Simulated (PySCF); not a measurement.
## Correlation energy of Md⁺ (mendelevium, charge +1)

[Rn] 5f13 6d1, one real determinant (an excited configuration). All numbers are calculated (PySCF 2.14, the spin-free X2C one-electron Hamiltonian (Gaussian nucleus), in cc-pVDZ-X2C). Frozen: [Xe] 4f14 5d10; 22 electrons correlated.

MP2 pair energies summed by pair of shells (mhartree):

```
 pair   energy  share (%)
5f-5f  -426.49       46.0
5f-6p  -292.87       31.6
6p-6p   -90.68        9.8
5f-6s   -56.55        6.1
6s-6p   -22.01        2.4
5f-6d   -17.56        1.9
6p-6d   -16.59        1.8
6s-6s    -4.00        0.4
6s-6d    -1.38        0.1
```

Total MP2 correlation energy: -928.12 mhartree.

Same-spin part -355.20 and opposite-spin part -572.92 mhartree; SCS-MP2 scales them by 1/3 and 6/5 to -805.90 mhartree.

The reference is one real determinant that mixes LS terms of this configuration.
